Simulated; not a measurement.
# Cost against result

Saddle point of C2H9AlO, singlet (C₂H₇AlO ([CH3][Al]([CH3])[OH]) + H₂ → C₂H₇Al ([CH3][AlH][CH3]) + H₂O (still joined by a long Al–O bond); bonds formed: Al1–H6, O2–H5; bonds broken: H5–H6; bonds weakened to dative contacts: Al1–O2), PBE0-D4/def2-TZVP structure:

```csv
atom,x (Å),y (Å),z (Å)
Al1,0.0527,0.0399,0.1738
O2,1.9382,0.0018,0.2403
C3,-0.7536,-1.6267,0.7739
C4,-0.6139,1.1399,-1.2960
H5,1.4498,0.7167,1.0918
H6,0.5385,1.0542,1.5580
H7,2.4406,0.5074,-0.4054
H8,-0.8436,-2.3409,-0.0514
H9,-0.1639,-2.1061,1.5603
H10,-1.7624,-1.4689,1.1689
H11,-0.0425,2.0628,-1.4323
H12,-0.5819,0.5915,-2.2441
H13,-1.6580,1.4284,-1.1378
```

Barriers are electronic and count from the start structure reached by relaxing down the imaginary mode.

Basis: as named in each row; cores frozen in the correlated methods. B3LYP uses VWN-RPA correlation. Extrapolation: Hartree–Fock as exp(−7.88 √X), correlation as X^−2.97.

Times are rough, for one single point on 4 threads of a shared host (Arm Neoverse V1).

The estimate by CCSD(T) at an estimated basis limit (MP2 extrapolated from triple and quadruple zeta, plus CCSD(T) − MP2 in triple zeta) is 1.174 eV.

| method | basis | time (s) | barrier (eV) | method less estimate |
| --- | --- | --- | --- | --- |
| HF | STO-3G | under 1 | 1.457 | 0.284 |
| PBE-D4 | STO-3G | under 1 | 0.416 | -0.757 |
| SPW92 | def2-SVP | under 1 | 0.441 | -0.732 |
| B3LYP-D4 | 6-31G | under 1 | 1.184 | 0.011 |
| PBE-D4 | def2-SVP | under 1 | 0.731 | -0.442 |
| PBE0-D4 | def2-SVP | under 1 | 0.821 | -0.352 |
| SPW92 | def2-TZVPP | 1 | 0.602 | -0.572 |
| PBE-D4 | def2-TZVPP | 2 | 0.895 | -0.279 |
| BLYP-D4 | def2-TZVPP | 2 | 1.077 | -0.096 |
| B3LYP-D4 | def2-TZVPP | 2 | 1.112 | -0.061 |
| BHLYP-D4 | def2-TZVPP | 2 | 1.207 | 0.033 |
| PBE0-D4 | def2-TZVPP | 3 | 0.967 | -0.206 |
| CAM-B3LYP-D4 | def2-TZVPP | 3 | 1.099 | -0.075 |
| r2SCAN-D4 | def2-TZVPP | 3 | 0.966 | -0.207 |
| CCSD(T) | def2-SVP | 4 | 1.040 | -0.133 |
| wB97M-V | def2-SVP | 4 | 0.922 | -0.251 |
| r2SCAN0-D4 | def2-TZVPP | 4 | 1.026 | -0.147 |
| B2PLYP | def2-TZVPP | 4 | 1.149 | -0.024 |
| PBE-QIDH | def2-TZVPP | 5 | 1.066 | -0.108 |
| RPA on PBE | def2-TZVPP | 5 | 1.145 | -0.029 |
| wB97X-V | def2-TZVPP | 7 | 1.106 | -0.068 |
| B97M-V | def2-TZVPP | 8 | 1.002 | -0.172 |
| wB97M-V | def2-TZVPP | 8 | 1.122 | -0.052 |
| MP2 | def2-QZVPP | 21 | 1.173 | -0.001 |
| CCSD(T) | def2-TZVPP | 110 | 1.159 | -0.014 |

All methods are single points on the PBE0-D4 structures.

T1 diagnostic: at most 0.011.

Labels in which every atom is bracketed show which atoms are joined, not bond orders.
